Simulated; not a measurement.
P, charge +1, triplet; the program with MP2/cc-pVTZ.

This input is right and runs as meant.

The program was given this input:
Input:
```yaml
crystal:
  periodic: [false, false, false]
  atoms:
    - {symbol: P, position_ang: [0.00000000, 0.00000000, 0.00000000]}
basis:
  gaussian:
    orbitals: cc-pVTZ
total_charge: 1
magnetization: {spin_polarized: true, initial_magnetization: 2}
correlation: {method: mp2}
```

It converges to -340.41435 Eh.

Edit:
```diff
 total_charge: 1
-magnetization: {spin_polarized: true, initial_magnetization: 2}
+magnetization: {spin_polarized: true, initial_magnetization: 3}
 correlation: {method: mp2}
```

Task: What happens when this is run?

Result: initial_magnetization was given the multiplicity, not the unpaired electrons. The program stops before any SCF cycle: `Error: a molecule whose nuclei and cores have a total charge of 15 cannot have a net charge of 1 together with 3 unpaired electrons`.

Edit:
```diff
   gaussian:
-    orbitals: cc-pVTZ
+    orbitals_basis: cc-pVTZ
 total_charge: 1
```

Task: What does the program do after this edit?

Result: A key is misspelt. The program stops before any SCF cycle: `Error: YAML parse error: error: line 7 column 5: unknown field 'orbitals_basis', expected one of orbitals, fitting, final_grid, nuclear_model, ghost_atoms, point_charges, symmetry_tolerance_ang, pivot_positions_ang, initial_orbitals, maximum_overlap, occupatio`.

Edit:
```diff
   gaussian:
-    orbitals: cc-pVTZ
+  orbitals: cc-pVTZ
 total_charge: 1
```

Task: What happens when this is run?

Result: The block under gaussian lost its indent. The program stops before any SCF cycle: `Error: YAML parse error: error: line 6 column 11: 'gaussian:' is empty; name the basis at 'orbitals', or remove the key`.
